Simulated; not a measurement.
All-electron atom: Ru2+ in [Kr] 4d4 4f2 (not the ground configuration). Method: Dirac Kohn-Sham, LDA (Slater exchange, Perdew-Wang correlation), spin-unpolarised, spherical densities, point nucleus; open shells fill j = l - 1/2 first; computed with a radial shooting solver on a logarithmic mesh with Libxc functionals.

Normalised radial functions P(r) = r R(r) (large component), r in bohr:

| r | 4p3/2 | 4d3/2 | 4f7/2 |
|---|---|---|---|
| 0.004423 | 0.0075 | 0.0001 | 0.0000 |
| 0.005108 | 0.0099 | 0.0001 | 0.0000 |
| 0.005946 | 0.0131 | 0.0002 | 0.0000 |
| 0.006922 | 0.0173 | 0.0003 | 0.0000 |
| 0.007994 | 0.0224 | 0.0004 | 0.0000 |
| 0.009307 | 0.0294 | 0.0006 | 0.0000 |
| 0.01083 | 0.0383 | 0.0010 | 0.0000 |
| 0.01261 | 0.0497 | 0.0014 | 0.0000 |
| 0.01457 | 0.0632 | 0.0021 | 0.0000 |
| 0.01696 | 0.0809 | 0.0032 | 0.0000 |
| 0.01974 | 0.1027 | 0.0047 | 0.0000 |
| 0.02298 | 0.1289 | 0.0070 | 0.0000 |
| 0.02654 | 0.1580 | 0.0102 | 0.0000 |
| 0.0309 | 0.1933 | 0.0150 | 0.0000 |
| 0.03597 | 0.2323 | 0.0218 | 0.0000 |
| 0.04188 | 0.2734 | 0.0314 | 0.0001 |
| 0.04836 | 0.3118 | 0.0440 | 0.0001 |
| 0.0563 | 0.3476 | 0.0620 | 0.0002 |
| 0.06555 | 0.3729 | 0.0859 | 0.0003 |
| 0.0757 | 0.3806 | 0.1152 | 0.0005 |
| 0.08812 | 0.3637 | 0.1539 | 0.0008 |
| 0.1026 | 0.3136 | 0.2008 | 0.0013 |
| 0.1194 | 0.2247 | 0.2549 | 0.0021 |
| 0.1379 | 0.1040 | 0.3106 | 0.0032 |
| 0.1606 | -0.0558 | 0.3692 | 0.0050 |
| 0.1869 | -0.2333 | 0.4205 | 0.0075 |
| 0.2176 | -0.4032 | 0.4545 | 0.0112 |
| 0.2513 | -0.5274 | 0.4608 | 0.0159 |
| 0.2926 | -0.5867 | 0.4295 | 0.0226 |
| 0.3406 | -0.5449 | 0.3511 | 0.0314 |
| 0.3934 | -0.4006 | 0.2301 | 0.0421 |
| 0.4579 | -0.1467 | 0.0569 | 0.0562 |
| 0.5331 | 0.1785 | -0.1515 | 0.0735 |
| 0.6206 | 0.5214 | -0.3751 | 0.0942 |
| 0.7168 | 0.8063 | -0.5774 | 0.1170 |
| 0.8344 | 1.0120 | -0.7549 | 0.1444 |
| 0.9714 | 1.0877 | -0.8723 | 0.1752 |
| 1.131 | 1.0325 | -0.9162 | 0.2092 |
| 1.306 | 0.8862 | -0.8890 | 0.2447 |
| 1.52 | 0.6782 | -0.7984 | 0.2854 |
| 1.77 | 0.4642 | -0.6636 | 0.3290 |
| 2.061 | 0.2821 | -0.5086 | 0.3737 |
| 2.38 | 0.1560 | -0.3647 | 0.4146 |
| 2.77 | 0.0725 | -0.2338 | 0.4522 |
| 3.225 | 0.0286 | -0.1346 | 0.4781 |
| 3.725 | 0.0100 | -0.0712 | 0.4849 |
| 4.336 | 0.0027 | -0.0316 | 0.4663 |
| 5.048 | 0.0006 | -0.0119 | 0.4176 |
| 5.877 | 0.0001 | -0.0037 | 0.3422 |
| 6.787 | 0.0000 | -0.0010 | 0.2566 |
| 7.901 | 0.0000 | -0.0002 | 0.1672 |
| 9.198 | 0.0000 | 0.0000 | 0.0939 |
| 10.71 | 0.0000 | 0.0000 | 0.0445 |
| 12.37 | 0.0000 | 0.0000 | 0.0183 |
| 14.4 | 0.0000 | 0.0000 | 0.0058 |

4p3/2: eigenvalue -80.143 eV, 2 radial nodes at r = 0.153, 0.492 bohr, <r> = 1.11 bohr, 90 % of the charge inside 1.63 bohr. 4d3/2: eigenvalue -37.431 eV, 1 radial node at r = 0.478 bohr, <r> = 1.39 bohr, 90 % of the charge inside 2.13 bohr. 4f7/2 (empty): eigenvalue -7.540 eV, 0 radial nodes, <r> = 4.18 bohr, 90 % of the charge inside 6.52 bohr.

The run behind this took 0.11 s of wall time on one thread of Arm Neoverse V2. The host was shared with other jobs, which can slow a run.
